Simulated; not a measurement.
One change: `C[CH](C)[AlH][SH]` becomes `CCC`.

PBE0-D4/def2-TZVP geometries, multiplicity 1. Each molecule was computed in one conformer, which needn't be the lowest.

```json
{"property": "HOMO energy (ωB97M-V/def2-TZVPP) / eV", "`C[CH](C)[AlH][SH]`": "-9.55"}
{"property": "HOMO energy (B3LYP/def2-TZVPP) / eV", "`C[CH](C)[AlH][SH]`": "-7.19"}
{"property": "size of the dipole moment (ωB97M-V/def2-TZVPP) / D", "`C[CH](C)[AlH][SH]`": "1.87"}
{"property": "HOMO–LUMO gap (PBE/def2-TZVPP) / eV", "`C[CH](C)[AlH][SH]`": "4.44"}
{"property": "ideal-gas entropy at 298 K and 1 bar (rigid rotor, harmonic PBE0-D4/def2-TZVP) / J/(mol·K)", "`C[CH](C)[AlH][SH]`": "376"}
{"property": "LUMO energy (PBE/def2-TZVPP) / eV", "`C[CH](C)[AlH][SH]`": "-1.74"}
```

Question: Give the same properties after the change, and the shifts. (Best estimate.)

Answer: The calculation gave: 
```csv
property,`CCC`,shift
HOMO energy (ωB97M-V/def2-TZVPP) / eV,-11.46,-1.91
HOMO energy (B3LYP/def2-TZVPP) / eV,-8.95,-1.76
size of the dipole moment (ωB97M-V/def2-TZVPP) / D,0.09,-1.78
HOMO–LUMO gap (PBE/def2-TZVPP) / eV,8.22,3.78
"ideal-gas entropy at 298 K and 1 bar (rigid rotor, harmonic PBE0-D4/def2-TZVP) / J/(mol·K)",268,-108
LUMO energy (PBE/def2-TZVPP) / eV,0.53,2.27
```

With PBE0 the HOMO falls by 1.73 eV and the LUMO rises by 2.29 eV, so the gap widens by about 4.02 eV. PBE moves the HOMO by -1.52 eV and ωB97M-V by -1.91 eV. The zero-point energy changes by -15.3 kJ/mol with -9 modes. Dipoles are sizes alone; their direction can turn. Modes under 60 cm⁻¹, often nearly free rotors, make the harmonic entropy too high.

B3LYP here is the variant with VWN-RPA as its local correlation; programs differ in this.

Positive LUMOs are unbound, so they and the gaps depend on the basis.

Wall-clock times of runs on species here (11 to 14 atoms): PBE0-D4/def2-TZVPP single point (2 runs), 2.3 to 4.7 s each; B97M-V/def2-TZVPP single point (2 runs), 9 to 15 s each; wB97M-V/def2-TZVPP single point (2 runs), 11 to 18 s each; PBE0-D4/def2-TZVP relaxation (2 runs), 12 to 32 s each; PBE0-D4/def2-TZVP vibrational analysis (2 runs), 1.7 to 4.6 min each. They ran on 2 to 4 threads of Arm Neoverse V1 (where recorded). Some hosts were shared with other jobs. The program was a development build.
